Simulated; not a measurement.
Lr48+, configuration [Kr] 4d10 4f9 (the NIST ground configuration). Calculated with a radial shooting solver on a logarithmic mesh with Libxc functionals: scalar-relativistic Kohn-Sham, LB94 model potential, spin-polarised, spherical densities, finite nucleus; open shells are filled with parallel spins first (spin-orbit coupling, left out, can overturn this in heavy ions); Fermi nuclear charge, rms radius 5.95 fm (estimated from 0.836 A^(1/3) + 0.57 fm).

Normalised radial functions P(r) = r R(r), r in bohr:

r,4p down
0.001005,0.0187
0.001133,0.0225
0.001277,0.0271
0.00144,0.0326
0.001624,0.0392
0.001831,0.0471
0.002064,0.0566
0.002327,0.0679
0.002624,0.0814
0.002958,0.0974
0.003309,0.1151
0.003731,0.1373
0.004207,0.1634
0.004743,0.1940
0.005348,0.2297
0.006029,0.2708
0.006798,0.3180
0.007665,0.3716
0.008642,0.4316
0.009744,0.4978
0.01099,0.5695
0.01239,0.6453
0.01397,0.7229
0.01575,0.7990
0.01775,0.8689
0.02002,0.9266
0.02257,0.9646
0.02545,0.9741
0.02869,0.9453
0.03235,0.8688
0.03648,0.7360
0.04113,0.5418
0.04637,0.2864
0.05228,-0.0220
0.05895,-0.3654
0.06646,-0.7142
0.07494,-1.0284
0.08449,-1.2602
0.09526,-1.3605
0.1074,-1.2882
0.1211,-1.0208
0.1365,-0.5648
0.1527,-0.0060
0.1722,0.6639
0.1942,1.3110
0.2189,1.8342
0.2468,2.1529
0.2783,2.2279
0.3138,2.0706
0.3538,1.7391
0.3989,1.3193
0.4497,0.8996
0.5071,0.5469
0.5717,0.2932
0.6446,0.1368
0.7268,0.0547
0.8195,0.0184
0.9239,0.0051

4p down: eigenvalue -3488.4 eV, 2 radial nodes at r = 0.0519, 0.153 bohr, <r> = 0.281 bohr, 90 % of the charge inside 0.403 bohr.

The calculation behind this took 0.24 s of wall time on one thread (processor not recorded).
